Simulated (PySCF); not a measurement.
**Ga(H2O)Et3: computed shieldings and shifts**

Ga(H2O)Et3, C6H17GaO, point group C1.

Geometry:
```tsv
atom	x (Å)	y (Å)	z (Å)
Ga1	0.106	0.042	-0.315
O2	-0.010	-0.040	1.921
H3	-0.288	-0.926	2.186
H4	-0.728	0.546	2.193
C5	2.085	0.051	-0.503
C6	2.782	-1.190	0.045
H7	2.472	0.959	-0.008
H8	2.322	0.180	-1.575
H9	3.878	-1.157	-0.079
H10	2.591	-1.318	1.124
H11	2.431	-2.110	-0.450
C12	-0.912	1.756	-0.460
C13	-0.182	2.985	0.077
H14	-1.896	1.643	0.033
H15	-1.156	1.903	-1.528
H16	-0.764	3.917	-0.031
H17	0.063	2.888	1.150
H18	0.778	3.142	-0.440
C19	-0.911	-1.660	-0.576
C20	-2.341	-1.639	-0.043
H21	-0.343	-2.497	-0.129
H22	-0.921	-1.880	-1.659
H23	-2.878	-2.593	-0.191
H24	-2.379	-1.428	1.042
H25	-2.943	-0.851	-0.525
```

GIAO calculations in PySCF 2.14 on the PBE0-D3(BJ)/def2-SVP structure: isolated species, non-relativistic, equivalent atoms averaged; basis pcSseg-1 (pcSseg-2 on Ga).

**Question.** Give the isotropic shieldings (ppm) with B3LYP, PBE, PBE0.

**Answer.** 
```json
{"atoms": "Ga1", "environment": "Ga bonded to 3 C, O", "B3LYP": "1224", "PBE": "1178", "PBE0": "1260"}
{"atoms": "O2", "environment": "oxygen bonded to Ga, 2 H", "B3LYP": "307.1", "PBE": "305.9", "PBE0": "310.7"}
{"atoms": "C6/C13/C20", "environment": "carbon bonded to C, 3 H", "B3LYP": "165.8", "PBE": "166.8", "PBE0": "171.8"}
{"atoms": "C5/C12/C19", "environment": "carbon bonded to C, Ga, 2 H", "B3LYP": "174.2", "PBE": "174.0", "PBE0": "181.1"}
{"atoms": "H3/H4", "environment": "hydrogen on an oxygen bonded to Ga", "B3LYP": "29.54", "PBE": "29.64", "PBE0": "29.45"}
{"atoms": "H9/H10/H11/H16/H17/H18/H23/H24/H25", "environment": "hydrogen on a carbon bonded to C", "B3LYP": "30.27", "PBE": "30.06", "PBE0": "30.19"}
{"atoms": "H7/H8/H14/H15/H21/H22", "environment": "hydrogen on a carbon bonded to C, Ga", "B3LYP": "31.08", "PBE": "30.77", "PBE0": "31.01"}
{"atoms": "HOMO–LUMO gap (eV)", "environment": "–", "B3LYP": "5.73", "PBE": "4.19", "PBE0": "6.31"}
```

**Question.** And the chemical shifts, against references computed in the same way?

**Answer.** 
| atoms | nucleus, reference | B3LYP | PBE | PBE0 |
| --- | --- | --- | --- | --- |
| Ga1 | ⁷¹Ga, [Ga(H2O)6]3+ | 575 | 569 | 557 |
| O2 | ¹⁷O, H2O | 27.0 | 28.7 | 23.9 |
| C6/C13/C20 | ¹³C, TMS | 13.5 | 13.2 | 12.7 |
| C5/C12/C19 | ¹³C, TMS | 5.1 | 6.0 | 3.3 |
| H3/H4 | ¹H, TMS | 1.84 | 1.56 | 1.81 |
| H9/H10/H11/H16/H17/H18/H23/H24/H25 | ¹H, TMS | 1.12 | 1.13 | 1.08 |
| H7/H8/H14/H15/H21/H22 | ¹H, TMS | 0.31 | 0.43 | 0.26 |

**Question.** Which part of the shielding of Ga1 depends on the functional?

**Answer.** Diamagnetic: B3LYP 2647, PBE 2647, PBE0 2647 ppm; paramagnetic: B3LYP -1423, PBE -1469, PBE0 -1387 ppm. The diamagnetic part, set mainly by inner electrons, hardly moves; the paramagnetic part goes with low-lying magnetically allowed excitations and carries the spread.

**Question.** What couplings does PBE/pcJ-1 (pcSseg-1 on Ga) (without the spin–dipole term) give?

**Answer.** ¹J(C6,H9) = 118.7, ¹J(C5,H7) = 115.2, ¹J(O2,H3) = -69.9, ¹J(C5,C6) = 28.7, ²J(H7,H8) = -13.6, ²J(H9,H10) = -12.2, ²J(C5,C12) = 6.5, ²J(H3,H4) = -6.2, ²J(C6,H7) = -3.2, ²J(C5,H9) = -2.1, ³J(H7,H9) = 8.8 Hz (averaged over equivalent pairs; isotopes ¹³C, ¹H, ¹⁷O).

Relativistic effects, spin–orbit coupling among them, are left out; they matter for Ga and for the light atoms bonded to it. Experimental scales use liquid or dissolved standards, which lie at an offset from isolated H2O (liquid H2O: subtract about 36 ppm).

Wall time of the runs with 25 atoms in the input: B3LYP/pcSseg-1 Ga:pcSseg-2 NMR shielding, 32 s; PBE/pcSseg-1 Ga:pcSseg-2 NMR shielding, 36 s; PBE0/pcSseg-1 Ga:pcSseg-2 NMR shielding, 40 s; PBE/pcJ-1 Ga:pcSseg-1 indirect spin-spin coupling, 48 s. They ran on 2 threads of Intel Xeon 6975P-C. This isn't a like-for-like benchmark. The hosts were shared, so the times are rough.
